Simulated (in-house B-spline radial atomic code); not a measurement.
**PBE excitations of Lv⁴⁺**

Method: PBE. Computed with a B-spline radial code for spherical atoms: linear response of the closed shell [Rn] 5f14 6d10 7s2 with the functional's adiabatic kernel; scalar-relativistic (spin-free one-electron X2C), finite nucleus, no spin-orbit coupling, no double excitations, S, P, D and F terms only; shells from n = 5 respond. Only terms of natural parity with L up to 3 were computed.

The configuration is carried over from the isoelectronic series.

Spin-orbit coupling is strong here, so these LS terms don't match observed levels.

Command:
```bash
python run_td.py task.json out
```
Settings (radii: box in bohr, nucleus in fm):
```
Z                        116
electrons                112
configuration            [Rn] 5f14 6d10 7s2
hamiltonian              x2c
method                   pbe,pbe
box_radius               19.1
rms_radius               6.12259
intervals                70
```

Run time, properties included: 2 s on 1 thread of Intel(R) Xeon(R) 6975P-C (Granite Rapids) (shared host).

The lowest states, in the order of their Tamm-Dancoff energies; the method's threshold (minus the highest occupied level) is 56.67 eV. Labels give the largest channel, * marks a mixed state, and oscillator strengths are full-response dipole values. Semilocal kernels can invert the small singlet-triplet splittings of Rydberg terms. Energies in eV:

| state | full response | Tamm-Dancoff | oscillator strength |
| --- | --- | --- | --- |
| 7s → 7p 3P | ? | ? | - |
| 7s → 7p 1P | 21.040 | 21.272 | 1.2 |
| 6d → 7p 3P | 25.707 | 25.738 | - |
| 6d → 7p 3F | ? | ? | - |
| 6d → 7p 1F | 26.395 | 26.399 | - |
| 6d → 7p 1P | 27.689 | 27.901 | 1.69 |
| 7s → 8s 3S | 32.73 | 32.73 | - |
| 7s → 8s 1S | 33.30 | 33.33 | - |
| 7s → 7d 3D | 34.36 | 34.37 | - |
| 7s → 7d 1D | 34.68 | 34.68 | - |
| 7s → 6f 3F | 35.35 | 35.38 | - |
| 7s → 6f 1F | 36.27 | 36.28 | - |
| 7s → 8p 3P | 39.00 | 39.01 | - |
| 7s → 8p 1P | 39.26 | 39.27 | 0.0134 |
| 6d → 8s 3D | 39.52 | 39.52 | - |
| 6d → 8s 1D | 39.72 | 39.73 | - |

(1) Where does 6d → 7p 3F lie?

(2) Where does 7s → 7p 3P lie?

(3) How large is the singlet-triplet splitting of 7s → 7p (P terms) in Tamm-Dancoff?

(4) What polarisabilities and dispersion coefficient does the method give?

Results:

(1) At 25.789 eV in full response, 25.818 eV in Tamm-Dancoff.

(2) At 18.872 eV in full response, 18.922 eV in Tamm-Dancoff.

(3) 2.35 eV, from the unrounded values.

(4) Dipole 7.262 bohr³, quadrupole 15.8 bohr⁵, C6 56.03 hartree·bohr⁶ for two such species.
